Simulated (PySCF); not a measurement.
Isomers of C7H9BO3, from PBE0-D3(BJ)/def2-SVP geometry optimisation, gas phase (PySCF). One conformer each, no zero-point energy, no frequencies.

Task: Which is lowest in electronic energy at this level?
A. `[CH3:1][O:2][c:3]1[cH:4][cH:5][cH:6][c:7]([B:8]([OH:9])[OH:10])[cH:11]1` with C1–O2–C3–C4 1°, C7–B8–O9–H -3°, C7–B8–O10–H 179°: A = 2386, B = 625.1, C = 498.5 MHz, dipole 1.97 D
B. `[CH3:1][O:2][c:3]1[cH:4][cH:5][c:6]([B:7]([OH:8])[OH:9])[cH:10][cH:11]1` with C1–O2–C3–C4 179°, C6–B7–O8–H 2°, C6–B7–O9–H -179° (4-methoxyphenylboronic acid): A = 3328, B = 538.6, C = 465.2 MHz, dipole 2.69 D
C. `[OH:1][CH2:2][c:3]1[cH:4][cH:5][c:6]([B:7]([OH:8])[OH:9])[cH:10][cH:11]1` with H–O1–C2–C3 60°, O1–C2–C3–C4 -155°, C6–B7–O8–H 4°, C6–B7–O9–H -179°: A = 3197, B = 523.3, C = 456.7 MHz, dipole 2.34 D

Result: C. That is `OCc1ccc(B(O)O)cc1`, 3.1 kcal/mol below the next.

```json
{"SMILES": "OCc1ccc(B(O)O)cc1", "mapped SMILES": "[OH:1][CH2:2][c:3]1[cH:4][cH:5][c:6]([B:7]([OH:8])[OH:9])[cH:10][cH:11]1", "E (Eh)": "-521.84539", "relative (kcal/mol)": "0.0", "relative (kJ/mol)": "0.0", "dipole (D)": "2.34"}
{"SMILES": "COc1ccc(B(O)O)cc1", "mapped SMILES": "[CH3:1][O:2][c:3]1[cH:4][cH:5][c:6]([B:7]([OH:8])[OH:9])[cH:10][cH:11]1", "E (Eh)": "-521.84049", "relative (kcal/mol)": "3.1", "relative (kJ/mol)": "12.9", "dipole (D)": "2.69"}
{"SMILES": "COc1cccc(B(O)O)c1", "mapped SMILES": "[CH3:1][O:2][c:3]1[cH:4][cH:5][cH:6][c:7]([B:8]([OH:9])[OH:10])[cH:11]1", "E (Eh)": "-521.83928", "relative (kcal/mol)": "3.8", "relative (kJ/mol)": "16.0", "dipole (D)": "1.97"}
```

Cost: 3 timed runs behind this (PBE0-D3(BJ)/def2-SVP geometry optimisation; inputs of 20 atoms) took 1.8 to 13 min of wall time each, on one thread of Arm Neoverse V1 or Arm Neoverse V2 (where recorded). Some hosts were shared, so the times are rough.
